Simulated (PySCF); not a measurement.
# Working out the ionisation energy of Po

Po [Xe] 4f14 5d10 6s2 6p4 (3P) → Po⁺ [Xe] 4f14 5d10 6s2 6p3 (4S). All numbers are calculated (PySCF 2.14, scalar relativity by spin-free X2C-1e, in aug-cc-pwCVTZ-DK3 (11s10p8d5f1g, 125 functions)). Frozen: [Kr] 4d10 4f14. Energies in hartree (1 hartree = 27.21139 eV):

```tsv
part	Po (lower)	Po⁺ (upper)
UHF	-22189.267696	-22189.000160
MP2 opposite-spin	-0.471564	-0.448496
MP2 same-spin	-0.258682	-0.251691
```

**Question.** What does Hartree-Fock give?

**Answer.** (-22189.000160) − (-22189.267696) = 0.267536 hartree = 7.280 eV.

**Question.** What do MP2 and SCS-MP2 (6/5 opposite-spin, 1/3 same-spin) give?

**Answer.** The opposite-spin parts differ by 0.628 eV and the same-spin parts by 0.190 eV. MP2: 7.280 + (0.628) + (0.190) = 8.098 eV. SCS-MP2: 7.280 + 1.2 × (0.628) + (0.190)/3 = 8.097 eV.

Reference: 8.418 eV (measured; NIST Atomic Spectra Database, ionization energies), between the lowest levels; spin-orbit coupling is absent from the calculation.

What remains against the reference includes basis incompleteness, the frozen core and correlation beyond second order.
